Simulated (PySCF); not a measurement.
An unknown is described by computed data only.

Elements present: C, F, H and N. Monoisotopic mass: 161.0264 u.

- 1H NMR: chemical shifts (computed TMS as zero) by class: 11.46 (1 H), 8.34 (1 H), 3.25 (2 H) ppm [GIAO PBE0/pcSseg-1]
- Rotational structure: rotational constants A, B, C: 1.790, 1.176, 0.968 GHz [GFN2-xTB]
- Dipole: 2.24 D [PBE0/pcSseg-1]
- NMR, other nuclei: isotropic shieldings of nuclei other than C and H, by class: -106 (1 N), 267 (3 F), 304 (2 F) ppm [GIAO PBE0/pcSseg-1]
- 13C NMR: chemical shifts (computed TMS as zero) by class: 168.9 (1 C), 128.6 (1 C), 123.2 (1 C), 49.1 (1 C) ppm [GIAO PBE0/pcSseg-1]

Gas-phase values; electronic properties from PySCF, density fitting. Levels stand in brackets. Geometry: GFN2-xTB, one conformer, isolated molecule. Each NMR value is the plain mean over a class of atoms that symmetry, rotation or inversion makes alike.

Question: Which formula fits the mass and the elements?

Answer: C4H4F5N (calculated 161.0264). Within 0.0003 u, C2HF2N7 would fit the mass too; the spectra decide.

Question: Propose a structure and show how it fits.

Answer: Numbering: `[H]/[N:1]=[CH:2]/[CH2:3][C:4]([F:5])([F:6])[C:7]([F:8])([F:9])[F:10]`. Its formula, C4H4F5N, gives 1 degree of unsaturation: 0 rings and 1 π bond in the structure found. 4 carbons fall into 4 classes; from least to most shielded: imine carbon [C2] (168.9 ppm), CF3 carbon [C7] (128.6 ppm), CF2 carbon [C4] (123.2 ppm), chain CH2 carbon [C3] (49.1 ppm). Hydrogen classes from least to most shielded: 1 H on an imine nitrogen, N1 (11.46 ppm), 1 H on an imine carbon, C2 (8.34 ppm), 2 H on a chain CH2 carbon, C3 (3.25 ppm). The other shieldings belong to: -106 ppm, imine nitrogen [N1]; 267 ppm, fluorine of a CF3 group [F8/F9/F10]; 304 ppm, fluorine of a CF2 group [F5/F6]. The optimised geometry has point group C1 and is an asymmetric top. Structure: `[H]/N=C/CC(F)(F)C(F)(F)F`. Computed isomers that give other values at the same levels: `FC(F)(F)C(F)(F)[C@H]1CN1` (13C chemical shifts (computed TMS as zero) by class: 129.1 (1 C), 121.7 (1 C), 30.1 (1 C), 20.7 (1 C) ppm). The assignments are read from this structure; whether some other isomer fits the data as well wasn't checked.

Shape of the structure used: `[H]/[N:1]=[CH:2]/[CH2:3][C:4]([F:5])([F:6])[C:7]([F:8])([F:9])[F:10]`: N1–C2–C3–C4 128°, C2–C3–C4–F5 178°, C3–C4–C7–F8 -174°.

Cost: of two timed runs behind this (PBE0/pcSseg-1 NMR shielding; inputs of 14 atoms), the shorter took 27 s of wall time and the longer 34 s, on one thread of Intel Xeon Platinum 8488C (where recorded). Some hosts were shared with other jobs.
